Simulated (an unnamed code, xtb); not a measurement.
Species: SnI (charge 0, doublet). SMILES: [Sn][I]

Atoms: Sn1, I2. Bonds: Sn1-I2.

Optimised bond lengths (Å) and angles (degrees) at several levels: GFN1-xTB with xtb; r2SCAN/def2-TZVP with the unnamed code; wB97X-V/def2-TZVP with the unnamed code.

```csv
coordinate,GFN1-xTB,r2SCAN/def2-TZVP,wB97X-V/def2-TZVP
Sn1-I2,2.706,2.719,(withheld)
```

Question: Fill in the missing entries.

Answer: 
- Sn1-I2, wB97X-V/def2-TZVP: 2.704
